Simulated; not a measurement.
Results of a calculation; reference values are marked as such.
Neutral radon, 86 electrons, occupied as [Rn]. Code: a radial shooting solver on a logarithmic mesh with Libxc functionals. Model: scalar-relativistic Kohn-Sham, Slater X-alpha with alpha = 0.62, spin-polarised, spherical densities, finite nucleus; Fermi nuclear charge, rms radius 5.6915 fm. Some entries of the table are withheld. Estimate them.

| orbital | occ. | eigenvalue (hartree) | <1/r> (bohr^-1) | <r^2> (bohr^2) |
|---|---|---|---|---|
| 1s | 2 | (1) | 109.1 | 0.0003159 |
| 2s | 2 | -658.2097 | 25.67 | 0.004762 |
| 2p | 6 | -558.5218 | 22.16 | 0.004125 |
| 3s | 2 | -161.2369 | 9.500 | (2) |
| 3p | 6 | -133.0450 | 8.495 | 0.03204 |
| 3d | 10 | -105.9076 | 7.941 | 0.02657 |
| 4s | 2 | -38.28170 | (3) | 0.1440 |
| 4p | 6 | -29.05082 | 3.674 | 0.1661 |
| 4d | 10 | -18.88539 | 3.312 | 0.1841 |
| 4f | 14 | -7.80118 | 2.944 | 0.1975 |
| 5s | 2 | -7.29161 | 1.791 | (4) |
| 5p | 6 | -4.58999 | 1.542 | (5) |
| 5d | 10 | -1.61043 | 1.215 | 1.344 |
| 6s | 2 | -0.74492 | 0.6932 | 3.948 |
| 6p | 6 | -0.23096 | 0.5073 | (6) |

Answer. 
(1) 1s eigenvalue (hartree): -3616.415
(2) 3s <r^2> (bohr^2): 0.03057
(3) 4s <1/r> (bohr^-1): 4.118
(4) 5s <r^2> (bohr^2): 0.6632
(5) 5p <r^2> (bohr^2): 0.8567
(6) 6p <r^2> (bohr^2): 7.404

The run behind this took 0.37 s of wall time on one thread (processor not recorded).
